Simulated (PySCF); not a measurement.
Isomers of C5H10SSi, one GFN2-xTB conformer each. Single-point energies are computed at PBE0/pcSseg-1 (PySCF, gas phase, no added dispersion term), electronic only.

| SMILES | GFN2-xTB relative energy (kJ/mol) |
| --- | --- |
| CC(C)C1=C[SiH2]S1 | 0.0 |
| C1C[C@@H]([SiH]2CC2)S1 | 193.8 |
| CC(=S)[C@@H]1CC[SiH2]1 | 67.2 |
| C=CCC(=C)S[SiH3] | 59.0 |
| C=C[SiH2]/C=C/SC | 194.7 |
| CCC(=C=S)[SiH2]C | 99.5 |

Conformers: `[CH3:1][CH:2]([CH3:3])[C:4]1=[CH:5][SiH2:6][S:7]1` with C1–C2–C4–C5 7°; `[CH2:1]1[CH2:2][C@@H:3]([SiH:4]2[CH2:5][CH2:6]2)[S:7]1` with C2–C3–Si4–C5 -45°, S7–C1–C2–C3 -18°, C1–C2–C3–Si4 -95°, C3–Si4–C5–C6 106°, C2–C3–S7–C1 -15°; `[CH3:1][C:2](=[S:3])[C@@H:4]1[CH2:5][CH2:6][SiH2:7]1` with C1–C2–C4–C5 -162°, C2–C4–C5–C6 -126°, C4–C5–C6–Si7 10°, C5–C6–Si7–C4 -8°, C2–C4–Si7–C6 129°; `[CH2:1]=[CH:2][CH2:3][C:4](=[CH2:5])[S:6][SiH3:7]` with C1–C2–C3–C4 113°, C2–C3–C4–C5 95°, C3–C4–S6–Si7 90°; `[CH2:1]=[CH:2][SiH2:3]/[CH:4]=[CH:5]/[S:6][CH3:7]` with C1–C2–Si3–C4 51°, C2–Si3–C4–C5 12°, C4–C5–S6–C7 -1°; `[CH3:1][CH2:2][C:3](=[C:4]=[S:5])[SiH2:6][CH3:7]` with C1–C2–C3–C4 -4°, C2–C3–Si6–C7 179°.

Q: What does PBE0/pcSseg-1 give for the same structures?

A: 
| SMILES | PBE0/pcSseg-1 E (Eh) | PBE0/pcSseg-1 (kJ/mol) | GFN2-xTB (kJ/mol) | point group |
| --- | --- | --- | --- | --- |
| CC(C)C1=C[SiH2]S1 | -883.67048 | 0.0 | 0.0 | C1 |
| CCC(=C=S)[SiH2]C | -883.65109 | 50.9 | 99.5 | near Cs |
| CC(=S)[C@@H]1CC[SiH2]1 | -883.64563 | 65.2 | 67.2 | C1 |
| C=CCC(=C)S[SiH3] | -883.63704 | 87.8 | 59.0 | C1 |
| C=C[SiH2]/C=C/SC | -883.62869 | 109.7 | 194.7 | C1 |
| C1C[C@@H]([SiH]2CC2)S1 | -883.61931 | 134.3 | 193.8 | C1 |

Both levels put the same isomer lowest; measured from each level's own lowest isomer, the values differ by up to 85.0 kJ/mol (C=C[SiH2]/C=C/SC: 194.7 against 109.7). As drawn, the lowest has a C=C bond outside aromatic rings, which the highest lacks; the highest has a three-membered ring, which the lowest lacks.

Q: Which frontier levels, dipoles and rotational constants go with these structures?

A: 
| SMILES | HOMO (eV, PBE0/pcSseg-1) | LUMO (eV) | dipole (D) | A, B, C (MHz) |
| --- | --- | --- | --- | --- |
| CC(C)C1=C[SiH2]S1 | -6.17 | -0.42 | 1.72 | 3401, 1215, 980.3 |
| CCC(=C=S)[SiH2]C | -6.25 | -1.91 | 1.59 | 1750, 1418, 802.1 |
| CC(=S)[C@@H]1CC[SiH2]1 | -6.04 | -1.60 | 3.37 | 2802, 1281, 1093 |
| C=CCC(=C)S[SiH3] | -6.90 | -0.56 | 1.80 | 1983, 1553, 1075 |
| C=C[SiH2]/C=C/SC | -6.34 | -0.53 | 0.83 | 3538, 790.4, 672.8 |
| C1C[C@@H]([SiH]2CC2)S1 | -6.21 | -0.06 | 1.74 | 3628, 1174, 1078 |

Cost: 6 timed runs behind this (PBE0/pcSseg-1 NMR shielding; inputs of 17 atoms) took 33 to 72 s of wall time each (median 52 s), on one thread of Arm Neoverse N1 or Arm Neoverse V1. The hosts were shared with other jobs, which can slow a run.
